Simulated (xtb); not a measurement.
Harmonic IR lines of one isomer of H₄B₂Si, unscaled. Method: GFN2-xTB run with xtb.

| wavenumber (cm⁻¹) | relative intensity |
|---|---|
| 467 | 7.2 |
| 540 | 21 |
| 619 | 6.4 |
| 653 | 7.1 |
| 720 | 6.1 |
| 803 | 6.2 |
| 955 | 38 |
| 2094 | 100 |
| 2153 | 37 |
| 2659 | 39 |
| 2702 | 15 |

Question: Which structure gives these lines?
A) `[H]/B=[SiH]\B`
B) `B1B[SiH2]1`
C) `B=B[SiH3]`
D) `BB=[SiH2]`

Answer: B, `B1B[SiH2]1`
